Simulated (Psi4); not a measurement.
F$_{3}$MoO (SMILES [O]=[Mo+]([F])([F])[F]), charge +1, singlet, at a GFN2-xTB geometry (such geometries of metal compounds can be far from the true shape) (the multiplicity is a formal guess) (core potentials on Mo). Base run: M06-2X/def2-SVP run with Psi4 1.11.

The Psi4 input:
```
memory 2 GB

molecule mol {
1 1
Mo    0.010061    0.005173   -0.011636
O     1.014249    0.521513   -1.172991
F     0.937270   -0.852367    1.142779
F    -1.156663   -1.013186   -0.739280
F    -0.729115    1.377843    0.693462
}

set {
  basis def2-svp
  reference rks
}

energy('m06-2x')
print_variables()
```

The base run was repeated with changes; each row names its change, and settings that it needs were set with it.

```
change                        ΔE vs base (kcal/mol)  <S^2>  SCF cycles
----------------------------  ---------------------  -----  ----------
base                                          0.000  0.000          11
charge = 2; multiplicity = 4                  625.3  3.797          53
charge = 2; multiplicity = 2                  504.7  0.769          21
charge = 1; multiplicity = 5                  260.2  6.022          44
charge = 0; multiplicity = 2                 -191.5  0.753          15
charge = 3; multiplicity = 1                 1241.0  0.000          28
charge = 1; multiplicity = 3                  122.4  2.012          53
reference = unrestricted                      0.000  0.000          11
```

Open shells are given as the SCF converged; they aren't shown to be the lowest states, and a large step between rows can be another state.

All states are at the same geometry, so the differences are vertical. Another spin state of an ion may lie lower. Anions depend strongly on diffuse functions, and one that lies above the neutral species isn't bound at this level. A row whose <S^2> is well above S(S+1) is a mixture of spin states.
